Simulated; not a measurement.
The numbers below are computed, except where a source is named.
Species: Sm2+. Configuration: [Xe] 4f6 (the NIST ground configuration). Code: a radial shooting solver on a logarithmic mesh with Libxc functionals. Model: scalar-relativistic Kohn-Sham, RPBE, spin-polarised, spherical densities, finite nucleus; open shells are filled with parallel spins first (spin-orbit coupling, left out, can overturn this in heavy ions); Fermi nuclear charge, rms radius 5.0819 fm.

X-ray form factor f0, the Fourier transform of the density (f0(0) = 60):

sin(theta)/lambda (1/angstrom),f0 (electrons)
0.05,59.267
0.1,57.223
0.15,54.263
0.2,50.856
0.25,47.392
0.3,44.119
0.4,38.490
0.5,33.972
0.6,30.216
0.8,24.294
1,20.198
1.25,16.968
1.5,14.751
2,11.025

The run behind this needed 0.32 s (wall time) on one thread (processor not recorded).
